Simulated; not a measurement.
**Abstraction of Cl: BCl3 + GeH2Cl → BCl2 + GeH2Cl2**

Species: BCl3 (boron trichloride) `ClB(Cl)Cl`, singlet; GeH2Cl `[Cl][GeH2]`, doublet; BCl2 `Cl[B]Cl`, doublet; GeH2Cl2 (dichlorogermane) `[Cl][GeH2][Cl]`, singlet. A radical takes Cl: the energy is the difference in strength between the B–Cl bond broken and the Ge–Cl bond made.

Shapes, held fixed at every level: PBE0-D4/def2-TZVP. Programs: an electronic-structure code. The zero-point and thermal change to 298 K, harmonic and unscaled (PBE0-D4/def2-TZVP), is +1.0 kJ/mol.

| level | kind | ΔH(298 K) (kJ/mol) | less CCSD(T)/def2-TZVPP | core time (sum over the molecules) |
| --- | --- | --- | --- | --- |
| HF/def2-TZVPP | Hartree–Fock | +65.0 | -20.0 | – |
| PBE0-D4/def2-TZVPP | global hybrid | +89.7 | +4.7 | 19 s |
| r2SCAN0-D4/def2-TZVPP | global hybrid | +82.7 | -2.3 | 37 s |
| wB97M-V/def2-TZVPP | range-separated hybrid | +101.0 | +16.0 | 71 s |
| wB97X-V/def2-TZVPP | range-separated hybrid | +87.8 | +2.8 | 48 s |
| B2PLYP/def2-TZVPP | double hybrid | +88.3 | +3.3 | 27 s |
| CCSD(T)/def2-SVP | coupled cluster or CI | +102.8 | +17.8 | 9.8 s |
| CCSD(T)/def2-TZVPP | coupled cluster or CI | +85.0 | 0.0 | 79 s |

The highest level, CCSD(T)/def2-TZVPP, gives ΔH(298 K) = +85.0 kJ/mol; the levels span +65.0 to +102.8. The column of differences is taken from that level and isn't an error. No measured value is set beside it here. Open shells run unrestricted. Relativity is left out for Ge. Outer-core shells of Ge are correlated, in sets that cover them unevenly. Core time is wall time times threads, on shared x86 and Arm servers, and rough.

Time and hardware: 32 timed runs behind this (inputs of 3 to 5 atoms) took 0.55 to 32 s of wall time each (median 4.6 s), on 2 to 4 threads of Arm Neoverse V1 (where recorded). Among them: CCSD(T)/def2-SVP single point (4 runs), 0.55 to 2.4 s each; PBE0-D4/def2-TZVP vibrational analysis (4 runs), 9 to 32 s each. The times give a sense of scale, and aren't a controlled comparison. Some hosts were shared, and the program was a development build.
